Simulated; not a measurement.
Program: an electronic-structure code.

input.yaml

```yaml
crystal:
  lattice:
    - [7.398, 0.0, 0.0]
    - [-3.699, 6.406856, 0.0]
    - [0.0, 0.0, 11.0]
  atoms:
    - { symbol: C, position: [-6.001e-05, 0.00058469, 0.08125837] }
    - { symbol: C, position: [0.22365847, 0.11357034, 0.081238] }
    - { symbol: C, position: [-5.947e-05, 0.33391349, 0.08121822] }
    - { symbol: C, position: [0.22365392, 0.44691497, 0.08123145] }
    - { symbol: C, position: [-5.741e-05, 0.66724752, 0.08126285] }
    - { symbol: C, position: [0.22365301, 0.78023376, 0.08136423] }
    - { symbol: C, position: [0.33327898, 0.00059008, 0.08127494] }
    - { symbol: C, position: [0.55698984, 0.11357768, 0.0812465] }
    - { symbol: C, position: [0.333272, 0.33392111, 0.08123774] }
    - { symbol: C, position: [0.55699485, 0.44691538, 0.08113893] }
    - { symbol: C, position: [0.33327426, 0.66724504, 0.08123898] }
    - { symbol: C, position: [0.5569866, 0.78023861, 0.08122154] }
    - { symbol: C, position: [0.66662069, 0.0005888, 0.0813208] }
    - { symbol: C, position: [0.89032692, 0.11357655, 0.08130246] }
    - { symbol: C, position: [0.66661859, 0.33391717, 0.08123431] }
    - { symbol: C, position: [0.89033214, 0.44690991, 0.08120582] }
    - { symbol: C, position: [0.66661502, 0.6672606, 0.08127311] }
    - { symbol: C, position: [0.89033185, 0.7802434, 0.08122696] }
    - { symbol: Mg, position: [0.48979526, 0.33863813, 0.46023219] }
basis:
  ecutwfc: 420.0
kpoints:
  mp_grid: { grid: [2, 2, 1] }
hamiltonian:
  xc: pbe
scf:
  occupations: { method: gaussian, width: 0.05 }
  lower_state_search: "off"
  max_iter: 88
neb:
  images: 7
  f_tol: 0.05
  initial_path: linear
  max_iterations: 8
  optimiser: quickmin
  final_atoms:
    - { symbol: C, position: [-4.598e-05, 0.0005888, 0.0813208] }
    - { symbol: C, position: [0.22366025, 0.11357655, 0.08130246] }
    - { symbol: C, position: [-4.808e-05, 0.33391717, 0.08123431] }
    - { symbol: C, position: [0.22366547, 0.44690991, 0.08120582] }
    - { symbol: C, position: [-5.165e-05, 0.6672606, 0.08127311] }
    - { symbol: C, position: [0.22366518, 0.7802434, 0.08122696] }
    - { symbol: C, position: [0.33327332, 0.00058469, 0.08125837] }
    - { symbol: C, position: [0.5569918, 0.11357034, 0.081238] }
    - { symbol: C, position: [0.33327386, 0.33391349, 0.08121822] }
    - { symbol: C, position: [0.55698725, 0.44691497, 0.08123145] }
    - { symbol: C, position: [0.33327592, 0.66724752, 0.08126285] }
    - { symbol: C, position: [0.55698634, 0.78023376, 0.08136423] }
    - { symbol: C, position: [0.66661231, 0.00059008, 0.08127494] }
    - { symbol: C, position: [0.89032317, 0.11357768, 0.0812465] }
    - { symbol: C, position: [0.66660533, 0.33392111, 0.08123774] }
    - { symbol: C, position: [0.89032818, 0.44691538, 0.08113893] }
    - { symbol: C, position: [0.66660759, 0.66724504, 0.08123898] }
    - { symbol: C, position: [0.89031993, 0.78023861, 0.08122154] }
    - { symbol: Mg, position: [0.82312859, 0.33863813, 0.46023219] }
  order_check: true
```

Run as:

```bash
$ dft run input.yaml --threads 1 --pin off --max-ram 3072MiB --backend cpu --events-out ev --progress --plain --runs-dir out
```

Question: What does the program answer?

Answer: The input was rejected before any iteration.

```
Error: YAML parse error: error: line 41 column 14: unknown variant `quickmin`, expected one of quadratic_models, fire, lbfgs
  --> <input>:41:14
   |
39 |   initial_path: linear
40 |   max_iterations: 8
41 |   optimiser: quickmin
   |              ^ unknown variant `quickmin`, expected one of quadratic_models, fire, lbfgs
42 |   final_atoms:
43 |     - { symbol: C, position: [-4.598e-05, 0.0005888, 0.0813208] }
```

Run time: the PBE path search behind this (19 atoms in its input) lasted 0.02 s of wall time on one thread of Arm Neoverse V2. The host was shared, and the program was a development build.
